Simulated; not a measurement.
Reactions of CH9BOSi2 (`C[SiH2]BO[SiH3]`).

Gas-phase electronic energies from the program, PBE0-D4/def2-TZVP geometries. CCSD(T)/CBS is the MP2 limit (def2-TZVPP, def2-QZVPP) plus CCSD(T) − MP2 in def2-TZVPP, frozen cores. This one scheme is used for every species, atoms too. Functionals use def2-TZVPP. No spin–orbit coupling; open shells (•) take unrestricted orbitals. Spin–orbit coupling would lower the free atoms: a little for B, C, O, Si. One conformer a species, not always the lowest.

```json
{"reaction": "`C[SiH2]BO[SiH3]` + `[SiH3]Cl` → `[SiH3]BO[SiH3]` + `C[SiH2]Cl`", "ωB97M-V (eV)": "-0.15", "MP2/CBS(def2) (eV)": "-0.14", "CCSD/CBS(def2) (eV)": "-0.14", "CCSD(T)/CBS(def2) (eV)": "-0.14"}
{"reaction": "`C[SiH2]BO[SiH3]` + `N[SiH2]F` → `C[SiH2]N[SiH2]F` + `BO[SiH3]`", "ωB97M-V (eV)": "-0.91", "MP2/CBS(def2) (eV)": "-0.98", "CCSD/CBS(def2) (eV)": "-0.91", "CCSD(T)/CBS(def2) (eV)": "-0.89"}
{"reaction": "`C[SiH2]BO[SiH3]` → B• + C• + 9 H• + O• + 2 Si•", "ωB97M-V (eV)": "51.02", "MP2/CBS(def2) (eV)": "51.17", "CCSD/CBS(def2) (eV)": "50.39", "CCSD(T)/CBS(def2) (eV)": "50.89"}
{"reaction": "`C[SiH2]BO[SiH3]` + `[AlH2][CH2]Cl` → `C[SiH2][CH2][AlH2]` + `[SiH3]OBCl`", "ωB97M-V (eV)": "-2.30", "MP2/CBS(def2) (eV)": "-2.40", "CCSD/CBS(def2) (eV)": "-2.25", "CCSD(T)/CBS(def2) (eV)": "-2.26"}
{"reaction": "`C[SiH2]BO[SiH3]` + `O=CO[SiH2]F` → `O=CBO[SiH3]` + `C[SiH2]O[SiH2]F`", "ωB97M-V (eV)": "-1.28", "MP2/CBS(def2) (eV)": "-1.38", "CCSD/CBS(def2) (eV)": "-1.35", "CCSD(T)/CBS(def2) (eV)": "-1.32"}
{"reaction": "`C[SiH2]BO[SiH3]` → `C[SiH2]OB[SiH3]`", "ωB97M-V (eV)": "-0.15", "MP2/CBS(def2) (eV)": "-0.13", "CCSD/CBS(def2) (eV)": "-0.13", "CCSD(T)/CBS(def2) (eV)": "-0.13"}
{"reaction": "`C[SiH2]BO[SiH3]` + `FC(F)F` → `C[SiH2]C(F)(F)F` + `BO[SiH3]`", "ωB97M-V (eV)": "-0.09", "MP2/CBS(def2) (eV)": "-0.05", "CCSD/CBS(def2) (eV)": "-0.01", "CCSD(T)/CBS(def2) (eV)": "-0.02"}
{"reaction": "`C[SiH2]BO[SiH3]` → `[SiH3]BO[SiH3]` + `[CH2]` (triplet)", "ωB97M-V (eV)": "4.92", "MP2/CBS(def2) (eV)": "5.05", "CCSD/CBS(def2) (eV)": "4.78", "CCSD(T)/CBS(def2) (eV)": "4.89"}
{"reaction": "`C[SiH2]BO[SiH3]` → `C[SiH2]BO` + `[SiH2]`", "ωB97M-V (eV)": "3.19", "MP2/CBS(def2) (eV)": "3.49", "CCSD/CBS(def2) (eV)": "3.25", "CCSD(T)/CBS(def2) (eV)": "3.27"}
{"reaction": "`C[SiH2]BO[SiH3]` + H₂S → `[SiH3]OBS` + `C[SiH3]`", "ωB97M-V (eV)": "-1.10", "MP2/CBS(def2) (eV)": "-1.16", "CCSD/CBS(def2) (eV)": "-1.06", "CCSD(T)/CBS(def2) (eV)": "-1.08"}
```

Largest T1 diagnostic: 0.015, for `O=CBO[SiH3]`.

Wall-clock times of runs on species here (3 to 14 atoms): PBE0-D4/def2-TZVPP single point (22 runs), 0.25 to 6 s each on 2 to 4 threads; B97M-V/def2-TZVPP single point (19 runs), 0.55 to 17 s each on 2 to 4 threads; wB97M-V/def2-TZVPP single point (22 runs), 0.7 to 22 s each on 2 to 4 threads; MP2/def2-QZVPP single point (15 runs), 4.2 to 42 s each on 2 to 4 threads; CCSD(T)/def2-TZVPP single point (22 runs), 0.3 s to 10 min each on 2 to 4 threads, plus one NVIDIA H100 GPU for one of the runs; PBE0-D4/def2-TZVP vibrational analysis (19 runs), 0.9 s to 4.7 min each on 2 to 4 threads. They ran on various AMD EPYC, Arm Neoverse and Intel Xeon processors (where recorded). Some hosts and some GPUs were shared, so the times are rough. The program was a development build.
